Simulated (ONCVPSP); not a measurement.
# Building the ONCV potential for hafnium (PBEsol, fully relativistic).

| Item | Value |
| --- | --- |
| Element | hafnium |
| Generator | ONCVPSP 4.0.1 |
| Type | optimised norm-conserving Vanderbilt (ONCV) |
| Functional | PBEsol |
| Relativity | fully relativistic |
| Frozen core | [Kr] 4d10 4f14 5s2 |
| Valence charge | 10 |
| Reference configuration | 5p6 5d2 6s1 (charge +1) |
| Partial waves | 6s: rc 2.15 bohr, ncon 5, nbas 8, qcut 3.2 1/bohr, 2 projectors, debl 1.9 Ha; 5p: rc 1.75 bohr, ncon 3, nbas 7, qcut 7.3 1/bohr, 2 projectors, debl 2.9 Ha; 5d: rc 2.30 bohr, ncon 4, nbas 8, qcut 7.5 1/bohr, 1 projector |
| Local potential | polynomial inside 1.70 bohr (lpopt 5, dvloc0 0 Ha) |
| Core correction | Teter function, fcfact 4, rcfact 1.35 |

Open shells are filled in proportion to 2j + 1.

All-electron outer shells of the reference configuration (PBEsol, scalar-relativistic, ld1.x):

| shell | level (eV) | outermost node (bohr) | outermost maximum (bohr) |
| --- | --- | --- | --- |
| 5p | -42.55 | 0.60 | 1.16 |
| 4f | -23.81 | – | 0.45 |
| 6s | -11.01 | 1.36 | 2.78 |
| 5d | -9.25 | 0.67 | 1.67 |

(1) Is a potential produced?

Answers

(1) No. ONCVPSP 4.0.1 stopped with "optimize: ERROR ps0norm > uunorm, code will stop": the continuity conditions at rc already need more norm inside rc than the all-electron wave has, so norm conservation cannot be met. It happened in the s channel.

Time and hardware: the ONCVPSP run behind this lasted 0.55 s of wall time on one thread (processor not recorded).
